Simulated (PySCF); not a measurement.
Removing the step error of a finite difference

System: C$_{2}$H$_{8}$Cl$_{2}$N$_{2}$Si, singlet, at a GFN2-xTB geometry, atoms displaced at random by about 0.08 Å a coordinate. Level: HF/STO-3G, gradient (PySCF). Sums are taken with unrounded values, so a last digit can differ.

Central differences of the energy along z of atom 14 gave a gradient component of 0.078431 Eh/bohr at step 0.05 and 0.076336 Eh/bohr at step 0.2 (atomic units).

Extrapolate to zero step.

The leading error of a symmetric difference goes as h², so A(h) = A0 + c h². Then c = (0.076336 - (0.078431))/(0.2² - 0.05²) = -0.0558 (atomic units) and A0 = 0.078431 - c × 0.05² = 0.078570 Eh/bohr. The analytic value from the same program and level is 0.078571 Eh/bohr: the smaller step missed it by -0.000141, the extrapolation by -0.000001.
